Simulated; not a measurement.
A nudged elastic band was laid between two geometries of H2Se + H6SiSn (11 atoms, charge 0, multiplicity 1).

These are results of an electronic-structure code, RKS PBE-D4/def2-SVP, not measurements.

```yaml
movable_images: 5
climbing_image: yes
spring: 5.0 eV/Å²
optimiser: quadratic models (default)
start_path: through a guess of the saddle point
force_threshold: 0.03 eV/Å
iteration_limit: 60
end_points: relaxed
```

First end point:

```xyz
11
Properties=species:S:1:pos:R:3
Sn -1.573 -0.522 -0.599
Si 0.416 1.108 -0.870
H -1.071 -2.162 -0.810
H -2.304 -0.358 0.958
H -2.789 -0.184 -1.791
H 2.377 -1.092 1.240
Se 1.159 -1.260 2.071
H 0.628 1.913 0.385
H 0.164 2.074 -2.000
H 1.687 0.361 -1.176
H 1.308 0.123 2.591
```

Last end point:

```xyz
11
Properties=species:S:1:pos:R:3
Sn -1.720 -1.261 0.409
Si 1.501 1.321 -0.974
H -2.106 -2.845 -0.150
H -3.065 -0.545 1.225
H -1.220 -0.250 -0.903
H 1.795 -0.148 -0.889
Se 0.238 -1.599 2.036
H 0.740 1.753 0.250
H 0.677 1.613 -2.197
H 2.788 2.094 -1.048
H 0.373 -0.133 2.241
```

(1) What changes between the two ends?

(2) Give the energies along the band, and the barrier.

(3) What is the geometry of the highest image?

The band took 23 iterations and of the order of 8 core-minutes.

Results:

(1) Bonds broken: Sn1–Si2, H6–Se7. Bonds formed: Sn1–Se7, Si2–H6. H2Se + H6SiSn becomes H4SeSn + H4Si.

(2) It converged. The highest image is number 3 of 0 to 6, 37.6 kcal/mol above the first end and 45.3 kcal/mol above the last; the last end lies 7.8 kcal/mol below the first. Neighbouring images differ by up to 1.7 eV, so the band resolves the path poorly. A vibrational analysis at the climbing image gives one clearly imaginary mode, 1015i cm⁻¹: a first-order saddle point. The orbitals stay closed-shell, which can raise the energy where a bond breaks towards radicals; this wasn't checked here.

| image | path coordinate (Å) | energy (kcal/mol) | Sn1–Si2 (Å) | H6–Se7 (Å) | Sn1–Se7 (Å) |
| --- | --- | --- | --- | --- | --- |
| 0 | 0.00 | 0.0 | 2.59 | 1.48 | 3.89 |
| 1 | 1.42 | 0.8 | 2.59 | 1.48 | 3.94 |
| 2 | 2.83 | 6.0 | 2.61 | 1.49 | 3.66 |
| 3 | 4.25 | 37.6 | 2.95 | 1.83 | 2.97 |
| 4 | 5.64 | -1.4 | 3.69 | 2.60 | 2.60 |
| 5 | 7.02 | -7.5 | 4.36 | 3.31 | 2.57 |
| 6 | 8.40 | -7.8 | 4.35 | 3.62 | 2.57 |

(3) 
```xyz
11
Properties=species:S:1:pos:R:3
Sn -1.306 -0.691 0.092
Si 0.882 1.016 -0.908
H -1.221 -2.085 -0.915
H -2.273 -0.866 1.520
H -2.037 0.660 -0.762
H 0.938 -0.353 0.323
Se 1.038 -1.559 1.698
H 0.382 2.327 -0.356
H 0.384 0.863 -2.324
H 2.392 1.077 -0.956
H 0.821 -0.388 2.587
```

Run time: 4.2 min on 2 threads of Arm Neoverse V1, on a shared host, peak memory 0.17 GiB.
